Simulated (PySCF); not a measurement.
## Core levels of Ag(CO)Me (SMILES [CH3][Ag]<-[C-]#[O+])

Geometry:
```csv
atom,x (Å),y (Å),z (Å)
Ag1,-0.012,0.003,0.599
C2,-0.089,0.062,2.642
O3,-0.129,0.087,3.768
C4,0.069,-0.055,-1.474
H5,-0.943,-0.030,-1.908
H6,0.566,-0.975,-1.825
H7,0.630,0.806,-1.871
```

Method: core levels at PBE0/pcJ-1 (dyall-v2z on Ag), isolated molecule, finite nuclei, structure from PBE0-D3(BJ)/def2-SVP; PySCF 2.14.0.

Spinor energies are not binding energies: they lack relaxation and carry the functional's self-interaction error, while the splittings of deep shells compare well with spectra.

**Question.** List the spinor energies −ε of Ag1 between 25 eV and 9 keV with their spin–orbit splittings (two-component X2C with spin–orbit coupling (screened-nuclear two-electron part)).

**Answer.** 
```json
{"shell": "2s", "−ε (eV)": "3759.1", "splitting (eV)": ""}
{"shell": "2p1/2", "−ε (eV)": "3490.4", "splitting (eV)": "174.95"}
{"shell": "2p3/2", "−ε (eV)": "3315.4", "splitting (eV)": ""}
{"shell": "3s", "−ε (eV)": "699.6", "splitting (eV)": ""}
{"shell": "3p1/2", "−ε (eV)": "592.4", "splitting (eV)": "31.25"}
{"shell": "3p3/2", "−ε (eV)": "561.2", "splitting (eV)": ""}
{"shell": "3d3/2", "−ε (eV)": "372.1", "splitting (eV)": "6.19"}
{"shell": "3d5/2", "−ε (eV)": "365.9", "splitting (eV)": ""}
{"shell": "4s", "−ε (eV)": "101.47", "splitting (eV)": ""}
{"shell": "4p1/2", "−ε (eV)": "67.22", "splitting (eV)": "5.20"}
{"shell": "4p3/2", "−ε (eV)": "62.02", "splitting (eV)": ""}
```

**Question.** What binding energies does ΔSCF with one localised hole give?

**Answer.** 
```csv
atom,line,binding energy (eV),−ε less binding energy (eV),partner line (eV)
Ag1,3d5/2,373.91,-8.02,3d3/2 380.10
```

−ε falls short of the binding energy where the functional's self-interaction lifts the orbital by more than relaxation lowers the ion. The partner line adds the orbital splitting. Absolute values are off by a few eV, shifts between compounds are better.

Time and hardware: the PySCF run behind this (7 atoms in its input) took 80 s of wall time on one thread of Intel Xeon Platinum 8259CL, with a peak memory of 1.1 GiB. The host was shared with other jobs.
